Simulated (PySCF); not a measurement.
Two-component Hartree-Fock for Bh⁷⁵⁺ (bohrium, charge +75)

Start: [Ar] 3d10 4s2 4p2; 4p1/2 filled at m_j = -1/2, +1/2. Calculated with PySCF 2.14 in an uncontracted even-tempered set (15 s from 16 bohr⁻², ratio 2.8; 14 p from 21 bohr⁻², ratio 2.8; 8 d from 38 bohr⁻², ratio 2.8; 4 f from 86 bohr⁻², ratio 3): generalised Hartree-Fock with the X2C-1e Hamiltonian and a Gaussian nucleus; one run each with spin-orbit coupling (SO) switched off, then screened by Boettger's factors.

| spinor shell | electrons | ε, spin-free (eV) | ε, screened SO (eV) | weight of nominal j (screened SO) | rms radius, screened SO (bohr) |
| --- | --- | --- | --- | --- | --- |
| 1s1/2 | 2 | -175445.6 | -175201.8 | 1.000 | 0.0118 |
| 2s1/2 | 2 | -39300.4 | -39214.1 | 1.000 | 0.0482 |
| 2p1/2 | 2 | -31784.2 | -38201.7 | 1.000 | 0.0397 |
| 2p3/2 | 4 | -31784.2 | -29795.9 | 1.000 | 0.0514 |
| 3s1/2 | 2 | -14069.2 | -14034.3 | 1.000 | 0.123 |
| 3p1/2 | 2 | -11996.5 | -13589.6 | 1.000 | 0.115 |
| 3p3/2 | 4 | -11996.5 | -11469.3 | 1.000 | 0.137 |
| 3d3/2 | 4 | -10611.6 | -10828.8 | 1.000 | 0.117 |
| 3d5/2 | 6 | -10611.6 | -10437.3 | 1.000 | 0.122 |
| 4s1/2 | 2 | -6809.5 | -6798.1 | 1.000 | 0.256 |
| 4p1/2 | 2 | -6098.7 | -6629.0 | 1.000 | 0.246 |

```csv
quantity,spin-free,screened SO
E (hartree),-36003.23174,-36286.23259
M_J,0,0
⟨J²⟩,2.000,0.000
⟨L²⟩,2.000,1.544
⟨S²⟩,2.000,1.544
```

Breit and QED terms are absent; they matter most for the inner s and p1/2 levels.

Densities and radii are taken from the X2C orbitals without a picture-change correction, which distorts them close to the nucleus.

Without spin-orbit coupling the j labels of p, d and f shells carry no meaning; the spin-free column gives the mean over the occupied spinors of each nl shell.

Timing: of two timed runs behind this, the shorter needed 7.6 s of wall time and the longer 10 s, on one thread of Intel Xeon 6975P-C. The hosts were shared with other jobs, which can slow a run. Work shared with other runs, such as the integrals, isn't counted.
